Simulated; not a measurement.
The radon ion Rn3+, configuration [Hg] 6p3. Calculated with a radial shooting solver on a logarithmic mesh with Libxc functionals: scalar-relativistic Kohn-Sham, BLYP, spin-polarised, spherical densities, finite nucleus; open shells are filled with parallel spins first (spin-orbit coupling, left out, can overturn this in heavy ions); Fermi nuclear charge, rms radius 5.6915 fm.

Normalised radial functions P(r) = r R(r), r in bohr:

| r | 5d up | 6p up | 7s up |
|---|---|---|---|
| 0.001766 | 0.0001 | 0.0036 | 0.0336 |
| 0.002831 | 0.0003 | 0.0077 | 0.0431 |
| 0.004502 | 0.0009 | 0.0160 | 0.0508 |
| 0.007218 | 0.0031 | 0.0326 | 0.0511 |
| 0.01157 | 0.0103 | 0.0619 | 0.0343 |
| 0.01855 | 0.0325 | 0.1036 | -0.0078 |
| 0.02974 | 0.0926 | 0.1359 | -0.0628 |
| 0.04768 | 0.2199 | 0.0961 | -0.0728 |
| 0.07644 | 0.3794 | -0.0663 | 0.0242 |
| 0.1226 | 0.3300 | -0.1890 | 0.1123 |
| 0.1965 | -0.1891 | 0.0445 | -0.0439 |
| 0.315 | -0.5853 | 0.2636 | -0.1383 |
| 0.505 | 0.1221 | -0.1874 | 0.1725 |
| 0.8096 | 1.0464 | -0.3464 | 0.0833 |
| 1.298 | 0.8545 | 0.4218 | -0.3573 |
| 2.081 | 0.2532 | 0.7983 | 0.0104 |
| 3.336 | 0.0224 | 0.3514 | 0.6171 |
| 5.348 | 0.0003 | 0.0372 | 0.3464 |
| 8.575 | 0.0000 | 0.0005 | 0.0341 |

5d up: eigenvalue -77.177 eV, 2 radial nodes at r = 0.171, 0.480 bohr, <r> = 1.07 bohr, 90 % of the charge inside 1.59 bohr. 6p up: eigenvalue -35.316 eV, 4 radial nodes at r = 0.0650, 0.186, 0.436, 1.03 bohr, <r> = 2.16 bohr, 90 % of the charge inside 3.08 bohr. 7s up (empty): eigenvalue -18.545 eV, 6 radial nodes at r = 0.0173, 0.0702, 0.180, 0.400, 0.876, 2.07 bohr, <r> = 3.78 bohr, 90 % of the charge inside 5.30 bohr.

The calculation behind this took 0.4 s (wall time) on one thread of Arm Neoverse N1. The host was shared with other jobs.
